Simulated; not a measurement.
The numbers below are computed, except where a source is named.
Task: Numerical settings for neutral polonium, [Hg] 6p4. Code: a radial shooting solver on a logarithmic mesh with Libxc functionals. Model: Dirac Kohn-Sham, LDA (Slater exchange, Perdew-Wang correlation), spin-unpolarised, spherical densities, point nucleus; open shells are shared between the two j in proportion to 2j + 1. The defaults (mesh step 0.008 in ln r, mesh end at 40 bohr or more with all orbitals vanishing there, Anderson mixing 0.5 over 9 steps, residual threshold near 1e-9 with the energy settled to 1e-9 hartree or 1e-11 of itself, here a cap of 54 iterations) give E = -22235.960 hartree and 6p3/2 at -5.165 eV in 14 iterations. Run on one thread of a shared host, so times are rough (Arm Neoverse N1): 0.25 s of CPU time, 0.25 s wall, 14 iterations on 2728 mesh points. One setting is changed at a time: mesh step in ln r 0.012; mesh step in ln r 0.08; mesh step in ln r 0.2; residual threshold 0.001; residual threshold 1e-05; mixing 0.01; linear mixing, mixing 0.2; linear mixing, mixing 0.05; mixing history 3; iteration cap 2. Which runs fail to converge, and which converge to a wrong energy?

Result: Not converged within the cap: mesh step in ln r 0.08; mesh step in ln r 0.2; linear mixing, mixing 0.2; linear mixing, mixing 0.05; iteration cap 2. No run marked as converged misses the energy by more than 1 mhartree.
